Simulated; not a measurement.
Results of a calculation; reference values are marked as such.
The chromium ion Cr4+, configuration [Ar] 3d2. Level of theory: scalar-relativistic Kohn-Sham, SCAN, spin-unpolarised, spherical densities, finite nucleus; meta-GGA in the generalised Kohn-Sham scheme; Fermi nuclear charge, rms radius 3.6452 fm (a radial shooting solver on a logarithmic mesh with Libxc functionals).

Normalised radial functions P(r) = r R(r), r in bohr:

```
   r/bohr * 3p, o 3d (the largest magnitude, 1.11, reaches the edge; | marks zero, & curves that meet)
 0.007788                             &
  0.01014                             &
   0.0131                             o*
  0.01706                             o*
  0.02221                             o *
  0.02892                             o *
  0.03736                             o   *
  0.04865                             o    *
  0.06335                             o      *
  0.08249                             |o        *
   0.1066                             | o         *
   0.1387                             |  o          *
   0.1807                             |    o        *
   0.2352                             |       o *
   0.3039                             |  *        o
   0.3957                     *       |               o
   0.5152          *                  |                    o
   0.6709   *                         |                      o
   0.8736  *                          |                       o
    1.128        *                    |                    o
    1.469                *            |              o
    1.913                       *     |        o
    2.491                           * |   o
    3.218                             *o
    4.191                             &
    5.457                             &
    7.106                             &
```

3p: eigenvalue -104.93 eV, 1 radial node at r = 0.329 bohr, <r> = 0.917 bohr, 90 % of the charge inside 1.39 bohr. 3d: eigenvalue -57.459 eV, 0 radial nodes, <r> = 1.02 bohr, 90 % of the charge inside 1.66 bohr.

Run time: the run behind this took 0.06 s of wall time on one thread (processor not recorded).
